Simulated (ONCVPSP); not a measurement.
# Logarithmic derivatives: plutonium (Pu), ONCV

| Quantity | Value |
| --- | --- |
| Element | Pu (Z = 94) |
| Generator | ONCVPSP 4.0.1 |
| Type | optimised norm-conserving Vanderbilt (ONCV) |
| Functional | LDA (Perdew-Wang 92) |
| Relativity | scalar-relativistic |
| Frozen core | [Xe] 4f14 5d10 |
| Valence charge | 16 |
| Reference configuration | 5f6 6s2 6p6 7s1.5 (charge +0.5) |
| Partial waves | 6s+7s: rc 2.60 bohr, ncon 4, nbas 7, qcut 3.7 1/bohr, 2 projectors; 6p: rc 2.30 bohr, ncon 4, nbas 8, qcut 7.3 1/bohr, 2 projectors, debl 1.3 Ha; d scattering state at 0.37 Ha: rc 2.30 bohr, ncon 3, nbas 6, qcut 4.7 1/bohr, 1 projector; 5f: rc 1.85 bohr, ncon 4, nbas 9, qcut 7.8 1/bohr, 2 projectors, debl 0.6 Ha |
| Local potential | polynomial inside 1.70 bohr (lpopt 5, dvloc0 0 Ha) |
| Core correction | none |

In the d channel the program set the typed energies aside and used 0.050 Ha.

The phase is arctan(r·R′/R) of the radial function R(r), unwrapped; energies in Ha, scanned from -3 to 5 Ha. A pole is an energy at which the radial function vanishes at the test radius. The pseudo phase is shifted by a multiple of π to meet the all-electron one at the reference energy, and phase errors are pseudo minus all-electron; the curves can meet again beyond the range given. Levels narrower than the energy grid can be missing from the lists of poles.

**Question.** For each channel, where are the poles, and over which energies does the pseudopotential scatter like the atom?

**Answer.**

```csv
channel,radius (bohr),reference energy (Ha),"poles, all-electron","poles, pseudo",unbroken range about the reference energy with phases within 0.05 rad,phase error 1 Ha above the reference energy (rad)
s,2.63,-0.24,"-1.84, 2.03","-1.84, 1.05, 2.24",below 0.9,-0.022
p,2.34,-0.94,"-0.40, 4.88","-0.40, 4.61",the whole range,-0.000
d,2.34,0.05,1.29,"1.16, 3.60",below 1.5,-0.019
f,1.87,-0.19,0.31,0.31,the whole range,+0.000
```

Note: no bound ghost flagged; GHOST(+) flagged for s at 29.8 eV, p at 169.7 eV.

Phases in the s channel:

| E (Ha) | all-electron | pseudo |
| --- | --- | --- |
| -2.98 | 1.333 | 1.333 |
| -2.54 | 1.270 | 1.270 |
| -2.10 | 0.785 | 0.784 |
| -1.66 | -1.721 | -1.722 |
| -1.22 | -1.867 | -1.867 |
| -0.78 | -2.040 | -2.041 |
| -0.34 | -2.501 | -2.502 |
| 0.10 | -3.748 | -3.752 |
| 0.54 | -4.350 | -4.361 |
| 0.98 | -4.540 | -4.607 |
| 1.42 | -4.633 | -7.734 |
| 1.86 | -4.693 | -7.811 |
| 2.30 | -4.742 | -7.861 |
| 2.74 | -4.792 | -7.905 |
| 3.18 | -4.855 | -7.955 |
| 3.62 | -4.966 | -8.029 |
| 4.06 | -5.288 | -8.188 |
| 4.50 | -6.791 | -8.924 |
| 4.94 | -7.502 | -10.486 |

The phases are scanned on a grid, which can step over a narrow ghost, so a range of agreement may be shorter than given.

Run time: the ONCVPSP run behind this took 5.7 s on one thread (processor not recorded).
